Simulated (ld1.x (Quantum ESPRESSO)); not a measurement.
# Logarithmic derivatives: Am, TM

ld1.x (Quantum ESPRESSO) 7.5 input, shortened:

```
&input
   title='Am', zed=95., rel=1, dft='WC', iswitch=3,
   config='[Rn] 5f7 6d0 7s2 7p0'
 /
 &inputp
   pseudotype=2, tm=.true., lloc=2,
   nlcc=.true., rcore=1.05
 /
4
7S  1  0   2.00   0.00  3.10  3.10  0.0
6P  2  1   6.00   0.00  2.35  2.35  0.0
5F  4  3   7.00   0.00  1.35  1.35  0.0
6D  3  2   0.00   0.00  3.15  3.15  0.0
 &test
   configts(1)='5f7 6p6 6d0 7s2 7p0'
 /
```

The phase is arctan(r·u′/u) with u = r·R(r), unwrapped; energies in Ry, scanned from -4 to 5 Ry. A pole is an energy at which the radial function vanishes at the test radius. The pseudo phase is shifted by a multiple of π to meet the all-electron one at the reference energy, and phase errors are pseudo minus all-electron; the curves can meet again beyond the range given. Levels narrower than the energy grid can be missing from the lists of poles.

```tsv
channel	radius (bohr)	reference energy (Ry)	poles, all-electron	poles, pseudo	unbroken range about the reference energy with phases within 0.05 rad	phase error 1 Ry above the reference energy (rad)
s	3.41	-0.29	-3.72, 1.28	-0.69, 1.27	-0.6 to 2.4	+0.004
p	3.41	-1.68	-1.60, 2.69	-1.60, 2.40	below 0.2	-0.004
d	3.41	-0.09	0.55, 4.87	0.55, 4.53	below 1.8	-0.004
f	3.41	-0.19	-0.14, 2.99	-0.14, 3.27	below 1.0	+0.021
```

Note: ghost state, extra bound levels that the all-electron valence spectrum of the same l lacks: s at -9.5 eV. A true bound ghost makes a file unfit for plane-wave use.

Phases in the d channel:

| E (Ry) | all-electron | pseudo |
| --- | --- | --- |
| -4.00 | 1.422 | 1.422 |
| -3.76 | 1.417 | 1.417 |
| -3.52 | 1.411 | 1.411 |
| -3.28 | 1.405 | 1.405 |
| -3.04 | 1.398 | 1.398 |
| -2.80 | 1.390 | 1.390 |
| -2.56 | 1.381 | 1.381 |
| -2.32 | 1.371 | 1.371 |
| -2.08 | 1.358 | 1.358 |
| -1.84 | 1.342 | 1.342 |
| -1.60 | 1.322 | 1.322 |
| -1.36 | 1.296 | 1.296 |
| -1.12 | 1.259 | 1.259 |
| -0.88 | 1.201 | 1.201 |
| -0.64 | 1.096 | 1.096 |
| -0.40 | 0.841 | 0.841 |
| -0.16 | -0.088 | -0.089 |
| 0.08 | -1.150 | -1.150 |
| 0.32 | -1.449 | -1.451 |
| 0.56 | -1.574 | -1.576 |
| 0.80 | -1.651 | -1.655 |
| 1.04 | -1.714 | -1.720 |
| 1.28 | -1.778 | -1.787 |
| 1.52 | -1.855 | -1.873 |
| 1.76 | -1.970 | -2.007 |
| 2.00 | -2.178 | -2.276 |
| 2.24 | -2.651 | -2.931 |
| 2.48 | -3.524 | -3.820 |
| 2.72 | -4.099 | -4.238 |
| 2.96 | -4.342 | -4.418 |
| 3.20 | -4.464 | -4.515 |
| 3.44 | -4.537 | -4.576 |
| 3.68 | -4.587 | -4.618 |
| 3.92 | -4.623 | -4.651 |
| 4.16 | -4.651 | -4.678 |
| 4.40 | -4.675 | -4.701 |
| 4.64 | -4.695 | -4.721 |
| 4.88 | -4.713 | -4.741 |

The phases are scanned on a grid, which can step over a narrow ghost, so a range of agreement may be shorter than given.

Cost: the calculation behind this needed 6 s (wall time) on one thread (processor not recorded).
